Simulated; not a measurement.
Harmonic frequencies (cm⁻¹) at PBE0-D4/def2-TZVP from the program: 69, 215, 253, 397, 542, 556, 659, 723, 808, 867, 903, 977, 997, 1023, 1130, 1167, 1214, 1262, 1335, 1386, 1501, 2209, 2213, 3040, 3059, 3115, 3871.

Each molecule was computed in one conformer, which needn't be the lowest.

(1) Which molecule is it?
A. `OC1CO[SiH2]1`
B. `C=C[SiH](O)O`
C. `[SiH3][GeH2][SiH2]Cl`
D. `OC(O)=C[SiH3]`

Answers

(1) A.

Wall-clock times of runs on species here: PBE0-D4/def2-TZVP vibrational analysis (4 runs), 2.1 to 3.2 min each. They ran on 4 threads of Arm Neoverse V1 or Arm Neoverse V2. Shared hosts; development build.
